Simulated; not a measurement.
The gradient vanishes at this geometry of GeH2Cl2 (point group C2v).

```xyz
5

Ge     0.1589     0.1589     0.0347
H      1.7299     0.0305     0.1922
H      0.0305     1.7299     0.1922
Cl    -2.0669     0.1476    -0.2094
Cl     0.1476    -2.0669    -0.2094
```
Charge 0, spin multiplicity 1.

Problem. Minimum or saddle, according to PBE/def2-TZVP, restricted?

Solution. First-order saddle, 766i cm⁻¹. Modes (cm⁻¹): 766i, 206, 291, 370, 588, 771, 1059, 1879, 1918. The lowest imaginary mode moves mainly H2, H3. Stepping along it and relaxing lowers the energy by 242.0 kJ/mol: the bonds are kept, in a shape that is tetrahedral (that point against this one: Cl–Ge 2.16 against 2.24 Å; Ge–H 1.54 against 1.58 Å; sorted bond angles differing by up to 67°), and the point group is then C2v (minimum).
